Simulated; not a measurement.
All-electron atom: the xenon ion Xe4+ in [Kr] 4d9 5s2 5p2 5d1 (not the ground configuration).

Method: non-relativistic Kohn-Sham, BP86, spin-unpolarised, spherical densities, point nucleus; relativity is left out, which matters for an element this heavy; computed with a radial shooting solver on a logarithmic mesh with Libxc functionals.

Energy parts (Ry):
| part | energy |
|---|---|
| total | -14456.83220 |
| kinetic | 14451.78709 |
| electron-nucleus | -34091.45146 |
| Hartree | 5543.12950 |
| exchange-correlation | -360.29733 |

Orbitals (lengths in bohr, moments of r in powers of bohr; <r^-3> diverges for s and p1/2; r(max) is where P^2 peaks):
1s: occ. 2; eigenvalue (Ry) -2424.821; <r^4> 2.835e-06; r(max) 0.01864
2s: occ. 2; eigenvalue (Ry) -371.5269; <r^4> 0.0005005; r(max) 0.1029
2p: occ. 6; eigenvalue (Ry) -349.8960; <r^4> 0.0003249; <r^-3> 5197; r(max) 0.08038
3s: occ. 2; eigenvalue (Ry) -79.37382; <r^4> 0.02067; r(max) 0.2922
3p: occ. 6; eigenvalue (Ry) -70.22438; <r^4> 0.01968; <r^-3> 983.3; r(max) 0.2788
3d: occ. 10; eigenvalue (Ry) -53.21252; <r^4> 0.01573; <r^-3> 160.8; r(max) 0.2266
4s: occ. 2; eigenvalue (Ry) -17.62845; <r^4> 0.5585; r(max) 0.6861
4p: occ. 6; eigenvalue (Ry) -14.35681; <r^4> 0.6784; <r^-3> 200.4; r(max) 0.7020
4d: occ. 9; eigenvalue (Ry) -8.71183; <r^4> 1.139; <r^-3> 26.22; r(max) 0.7383
5s: occ. 2; eigenvalue (Ry) -4.68144; <r^4> 15.43; r(max) 1.586
5p: occ. 2; eigenvalue (Ry) -3.76812; <r^4> 22.98; <r^-3> 33.49; r(max) 1.728
4f: occ. 0; eigenvalue (Ry) -2.57937; <r^4> 9.512; <r^-3> 2.488; r(max) 0.8748
5d: occ. 1; eigenvalue (Ry) -2.38681; <r^4> 59.47; <r^-3> 3.489; r(max) 2.141
6s: occ. 0; eigenvalue (Ry) -1.92360; <r^4> 239.4; r(max) 3.328

The highest occupied level is 5d at -32.474 eV. The configuration is held as typed, so some empty levels lie below it. Virial ratio -V/T = 2.00035. The electron density at the nucleus is 1.113e+05 e/bohr^3.

Timing: the calculation behind this took 0.16 s of wall time on one thread (processor not recorded).
